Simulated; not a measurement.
Input (LC-wPBE/def2-TZVPD):

Input:
```yaml
crystal:
  periodic: [false, false, false]
  atoms:
    - {symbol: C, position_ang: [2.80059054, 0.24587637, 0.70922342]}
    - {symbol: C, position_ang: [1.56186541, 0.66513549, 0.00975163]}
    - {symbol: C, position_ang: [0.57205507, -0.50837076, -0.23927506]}
    - {symbol: C, position_ang: [-0.63690644, -0.06567016, -1.00379134]}
    - {symbol: C, position_ang: [-1.88965206, 0.02245386, -0.56133176]}
    - {symbol: C, position_ang: [-2.40220536, -0.31909730, 0.80332460]}
    - {symbol: H, position_ang: [2.89202742, 0.32411461, 1.78383050]}
    - {symbol: H, position_ang: [3.58488092, -0.27594533, 0.17653885]}
    - {symbol: H, position_ang: [1.03666512, 1.43303674, 0.58284631]}
    - {symbol: H, position_ang: [1.80533944, 1.10706321, -0.96284191]}
    - {symbol: H, position_ang: [0.29999674, -0.95094748, 0.71899688]}
    - {symbol: H, position_ang: [1.09756674, -1.28465002, -0.80410270]}
    - {symbol: H, position_ang: [-0.44464534, 0.23904354, -2.02938389]}
    - {symbol: H, position_ang: [-2.64183582, 0.38094661, -1.25864209]}
    - {symbol: H, position_ang: [-1.61740968, -0.65851757, 1.47736110]}
    - {symbol: H, position_ang: [-2.88581117, 0.54884458, 1.26090534]}
    - {symbol: H, position_ang: [-3.16125713, -1.10495370, 0.74708269]}
basis:
  gaussian:
    orbitals: def2-TZVPD
hamiltonian:
  xc: {name: LC-wPBE}
magnetization: {spin_polarized: true, initial_magnetization: 1}
output: {forces: true}
```

Output:

```
Functional definition: LC-wPBE
integrals: 0.36 GiB planned
1605 factors; their error is unknown
integrals: 0.40 GiB planned
839 factors; integrals over basis functions are off by at most 6.4e-6 eV
0.47 GiB of the device are held for the grids
2.27 GiB of device memory are held for the factors and their scratch space
mean field: 2.57 GiB planned
mean field evaluation 1: about -6392.1462 eV, gradient 3.4e1 eV
mean field evaluation 2: about -6395.6772 eV, gradient 2.1e1 eV
mean field evaluation 4: about -6397.6664 eV, gradient 1.0e0 eV
mean field evaluation 8: about -6397.6780 eV, gradient 6.1e-2 eV
mean field evaluation 16: about -6397.5961 eV, gradient 1.1e-3 eV
mean field -6397.59605155 eV, -235.1073184481 hartree, gradient 3.6e-5 eV, S^2 0.755340; 0 other end points of the search recorded, 0 dependent functions left out
the calculation of the forces begins
reference -6397.59605156 eV, -235.1073184485 hartree; 24, 23 occupied and 297, 298 virtual orbitals, 1605 factors
Total energy: -6397.59605156 eV, -235.1073184485 hartree
Atom 0 at     2.800591     0.245876     0.709223 Å, force    -0.070506    -0.018694    -0.038533 eV/Å
Atom 1 at     1.561865     0.665135     0.009752 Å, force    -0.283788    -0.260546    -0.109112 eV/Å
Atom 2 at     0.572055    -0.508371    -0.239275 Å, force     0.230137     0.277959     0.062006 eV/Å
Atom 3 at    -0.636906    -0.065670    -1.003791 Å, force    -0.289037     0.027547     0.232754 eV/Å
Atom 4 at    -1.889652     0.022454    -0.561332 Å, force     0.350759    -0.078672    -0.005346 eV/Å
Atom 5 at    -2.402205    -0.319097     0.803325 Å, force     0.001330     0.011487    -0.052987 eV/Å
Atom 6 at     2.892027     0.324115     1.783831 Å, force    -0.003577     0.014016     0.028891 eV/Å
Atom 7 at     3.584881    -0.275945     0.176539 Å, force     0.015778    -0.005655    -0.022745 eV/Å
Atom 8 at     1.036665     1.433037     0.582846 Å, force     0.024346    -0.003519    -0.007337 eV/Å
Atom 9 at     1.805339     1.107063    -0.962842 Å, force     0.009623    -0.003333     0.040973 eV/Å
Atom 10 at     0.299997    -0.950947     0.718997 Å, force    -0.008550    -0.002892    -0.002788 eV/Å
Atom 11 at     1.097567    -1.284650    -0.804103 Å, force    -0.027990     0.011550     0.002587 eV/Å
Atom 12 at    -0.444645     0.239044    -2.029384 Å, force    -0.019302     0.008402    -0.028370 eV/Å
Atom 13 at    -2.641836     0.380947    -1.258642 Å, force     0.002786     0.008818    -0.029061 eV/Å
Atom 14 at    -1.617410    -0.658518     1.477361 Å, force    -0.010473     0.007123    -0.012831 eV/Å
Atom 15 at    -2.885811     0.548845     1.260905 Å, force     0.033808    -0.024742    -0.036802 eV/Å
Atom 16 at    -3.161257    -1.104954     0.747083 Å, force     0.044656     0.031150    -0.021298 eV/Å
Dipole moment:    -0.057197    -0.022031     0.031726 e Å
```

It need not be the lowest isomer of its formula.
